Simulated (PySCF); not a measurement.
Method: PBE-D3(BJ)/def2-TZVP // PBE-D3(BJ)/def2-SVP in PySCF. Gas-phase values, no solvent. One relaxed conformer stands for a flexible species; it need not be the lowest. 

Reference species: [Au(H2O)(Cl)] (neutral, multiplicity 1).

```yaml
mean_distance_from_the_central_atom_to_its_bonded_neighbours: 2.213 Å
HOMO–LUMO gap: 3.17 eV
coordination_number: 2
```

After one change: the mean distance from the central atom to its bonded neighbours drops by 0.251 Å; the HOMO–LUMO gap increases by 0.64 eV; the coordination number hardly moves.

**Question.** Name the change that produced these shifts. The new species is one of these.
A) [Au(CO)(CN)]
B) [Au(CO)(H)]
C) [Au(CO)(OH)]
D) [Au(H2O)(CN)]

**Answer.** A, [Au(CO)(CN)]
